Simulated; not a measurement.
A structure relaxed at PBE0-D4/def2-TZVP, charge 0, multiplicity 1:

```
atom    x (Å)    y (Å)    z (Å)
  C1   1.0348  -1.4251   1.0607
 Si2  -0.5083  -0.4122   0.7668
  N3  -1.4064  -1.1646  -0.5150
 Si4   0.0095   1.7113  -0.0782
  N5   0.7054   1.4277  -1.6057
  F6  -1.3511   2.5837  -0.1389
  H7   1.6351  -0.9871   1.8619
  H8   0.7818  -2.4467   1.3580
  H9   1.6470  -1.4683   0.1576
 H10  -1.2476  -0.3051   2.0656
 H11  -1.5458  -2.1639  -0.4796
 H12  -2.2537  -0.7158  -0.8298
 H13   0.9567   2.5524   0.6995
 H14   0.3602   0.6782  -2.1839
 H15   1.1824   2.1355  -2.1389
```

**Question.** Give its formula and SMILES.

**Answer.** CH9FN2Si2, `C[Si@H](N)[Si@@H](N)F`.

**Question.** Point group (tolerance 0.08 Å, 0.16 Å for H)?

**Answer.** C1.

**Question.** Summarise the bond lengths by kind.

**Answer.** 1 × C–Si 1.869 Å; 3 × C–H 1.092 to 1.094 Å; 2 × N–Si 1.702 to 1.737 Å; 1 × Si–Si 2.343 Å; 2 × H–Si 1.486 to 1.498 Å; 4 × H–N 1.006 to 1.010 Å; 1 × F–Si 1.617 Å.

Results of the Gaussian-basis code of the program.

Wall time of a run on this molecule (15 atoms): PBE0-D4/def2-TZVP relaxation, 33 s. It ran on one NVIDIA H100 GPU, with 2 threads of AMD EPYC 7R13. The host and GPU were shared with other jobs. The program was a development build.
